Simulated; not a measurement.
Values are calculated unless marked as measured or tabulated.
Ds I, 110 electrons, occupied as [Rn] 5f14 6d9 7s1 (a chosen configuration; the ground configuration is not known). Level of theory: scalar-relativistic Kohn-Sham, LDA (Slater exchange, Perdew-Wang correlation), spin-polarised, spherical densities, finite nucleus; open shells are filled with parallel spins first (spin-orbit coupling, left out, can overturn this in heavy ions); Fermi nuclear charge, rms radius 6.05 fm (estimated from 0.836 A^(1/3) + 0.57 fm) (a radial shooting solver on a logarithmic mesh with Libxc functionals).

Radial electron density D(r) = 4 pi r^2 rho(r):

```
   r/bohr * D(r) (the largest magnitude, 229, reaches the edge; | marks zero)
 0.001873 |                         *
 0.002559 |                               *
 0.003496 |                                    *
 0.004776 |                                        *
 0.006524 |                                        *
 0.008985 |                                    *
  0.01227 |                                  *
  0.01677 |                                     *
  0.02291 |                                               *
   0.0313 |                                                      *
  0.04276 |                                                 *
  0.05841 |                                           *
   0.0798 |                                                   *
    0.109 |                                                  *
   0.1501 |                                    *
   0.2051 |                                         *
   0.2802 |                                *
   0.3828 |                *
    0.523 |                *
   0.7145 |           *
   0.9761 |     *
    1.333 |   *
    1.822 | *
    2.509 |*
    3.427 *
    4.682 *
    6.397 *
    8.739 *
```

D(r) has 5 maxima, at r = 0.00556, 0.0321, 0.0929, 0.219, 0.502 bohr, and minima at 0.0127, 0.0570, 0.159, 0.421 bohr, inside which lie 1.78, 10.56, 30.27, 62.92 electrons.

Time and hardware: the run behind this took 0.39 s on one thread (processor not recorded).
